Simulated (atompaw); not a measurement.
**Logarithmic derivatives: Tb (Z = 65), PAW (atompaw)**

```json
{
  "Element": "Tb",
  "Generator": "atompaw 4.2.0.5",
  "Type": "PAW",
  "Functional": "PBEsol",
  "Relativity": "scalar-relativistic",
  "Frozen core": "[Kr] 4d10",
  "Valence charge": "19",
  "Reference configuration": "4f8 5s2 5p6 5d1 6s2 6p0",
  "Partial waves": "5s (bound): rc 1.80 bohr; 6s (bound): rc 2.20 bohr; 5p (bound): rc 2.65 bohr; 6p (bound, empty): rc 3.00 bohr; 5d (bound): rc 3.00 bohr; 5d channel at 3.7 Ry: rc 3.00 bohr; 4f (bound): rc 0.90 bohr; 4f channel at 0.25 Ry: rc 0.90 bohr",
  "Local potential": "bessel scheme, radius 2.15 bohr",
  "Core correction": "smooth core density matched at 2.60 bohr",
  "Augmentation charge": "gaussian compensation charge, radius 3.00 bohr; PAW radius 3.00 bohr; waves and projectors: custom rrkj gramschmidtortho"
}
```

The phase is arctan(r·u′/u) with u = r·R(r), unwrapped; energies in Ry, scanned from -6 to 5 Ry. A pole is an energy at which the radial function vanishes at the test radius. The pseudo phase is shifted by a multiple of π to meet the all-electron one at the reference energy, and phase errors are pseudo minus all-electron; the curves can meet again beyond the range given. Levels narrower than the energy grid can be missing from the lists of poles.

| channel | radius (bohr) | reference energy (Ry) | poles, all-electron | poles, pseudo | unbroken range about the reference energy with phases within 0.05 rad | phase error 1 Ry above the reference energy (rad) |
| --- | --- | --- | --- | --- | --- | --- |
| s | 3.01 | -0.31 | -3.74, 2.00 | -3.74, 2.00 | below 4.6 | -0.000 |
| p | 3.01 | -0.10 | -1.95, 3.26 | -1.95, 3.59 | below 4.8 | +0.032 |
| d | 3.01 | -0.18 | 0.45 | 0.43 | below 2.1 | -0.009 |
| f | 3.01 | -0.66 | -0.66, 3.14 | -0.66, 3.17 | below 4.8 | +0.000 |

Phases in the s channel:

```json
{"E (Ry)": "-6.00", "all-electron": "1.422", "pseudo": "1.422"}
{"E (Ry)": "-5.52", "all-electron": "1.414", "pseudo": "1.414"}
{"E (Ry)": "-5.04", "all-electron": "1.403", "pseudo": "1.403"}
{"E (Ry)": "-4.56", "all-electron": "1.389", "pseudo": "1.389"}
{"E (Ry)": "-4.08", "all-electron": "1.354", "pseudo": "1.354"}
{"E (Ry)": "-3.60", "all-electron": "-1.713", "pseudo": "-1.713"}
{"E (Ry)": "-3.12", "all-electron": "-1.769", "pseudo": "-1.769"}
{"E (Ry)": "-2.64", "all-electron": "-1.800", "pseudo": "-1.800"}
{"E (Ry)": "-2.16", "all-electron": "-1.837", "pseudo": "-1.837"}
{"E (Ry)": "-1.68", "all-electron": "-1.892", "pseudo": "-1.892"}
{"E (Ry)": "-1.20", "all-electron": "-1.987", "pseudo": "-1.987"}
{"E (Ry)": "-0.72", "all-electron": "-2.198", "pseudo": "-2.198"}
{"E (Ry)": "-0.24", "all-electron": "-2.881", "pseudo": "-2.881"}
{"E (Ry)": "0.24", "all-electron": "-4.042", "pseudo": "-4.042"}
{"E (Ry)": "0.72", "all-electron": "-4.445", "pseudo": "-4.445"}
{"E (Ry)": "1.20", "all-electron": "-4.594", "pseudo": "-4.594"}
{"E (Ry)": "1.68", "all-electron": "-4.674", "pseudo": "-4.674"}
{"E (Ry)": "2.16", "all-electron": "-4.729", "pseudo": "-4.729"}
{"E (Ry)": "2.64", "all-electron": "-4.774", "pseudo": "-4.775"}
{"E (Ry)": "3.12", "all-electron": "-4.819", "pseudo": "-4.821"}
{"E (Ry)": "3.60", "all-electron": "-4.872", "pseudo": "-4.877"}
{"E (Ry)": "4.08", "all-electron": "-4.948", "pseudo": "-4.961"}
{"E (Ry)": "4.56", "all-electron": "-5.091", "pseudo": "-5.133"}
```

Run time: the atompaw run behind this needed 8.1 s (wall time) on one thread (processor not recorded).
